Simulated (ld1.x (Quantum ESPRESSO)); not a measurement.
**magnesium: ultrasoft pseudisation with PBE, non-relativistic reference atom.**

- Element: Mg (Z = 12)
- Generator: ld1.x (Quantum ESPRESSO) 7.5
- Type: ultrasoft
- Functional: PBE
- Relativity: non-relativistic
- Frozen core: [Ne]
- Valence charge: 2
- Reference configuration: 3s2 3p0
- Partial waves: 3s (bound): rcut 1.75, rcutus 2.00 bohr; 3s channel at 0.3 Ry: rcut 1.75, rcutus 2.00 bohr; 3p (bound, empty): rcut 1.90, rcutus 2.55 bohr; 3p channel at 1.25 Ry: rcut 1.90, rcutus 2.55 bohr; 3d channel at 0.25 Ry: rcut 1.50, rcutus 2.10 bohr
- Local potential: all-electron potential smoothed inside 2.35 bohr (lloc = -1)
- Core correction: none
- Augmentation charge: built from norm-conserving waves at rcut, not smoothed further

All-electron outer shells of the reference configuration (PBE, non-relativistic, ld1.x):

```json
{"shell": "2p", "level (eV)": "-46.66", "outermost node (bohr)": "–", "outermost maximum (bohr)": "0.48"}
{"shell": "3s", "level (eV)": "-4.70", "outermost node (bohr)": "0.90", "outermost maximum (bohr)": "2.56"}
{"shell": "3p", "level (eV)": "-1.34", "outermost node (bohr)": "0.96", "outermost maximum (bohr)": "3.46"}
```

**Question.** Does this generation succeed?

**Answer.** No. ld1.x (Quantum ESPRESSO) 7.5 stopped with "run_pseudo: Errors in PS-KS equation": the pseudo-atom solver did not find the valence states with the expected number of nodes, which is the usual sign of a ghost state. Before that it printed "Warning: n=1, l=0 expected 0 nodes, found 1".

Cost: the calculation behind this lasted 0.42 s of wall time on one thread (processor not recorded).
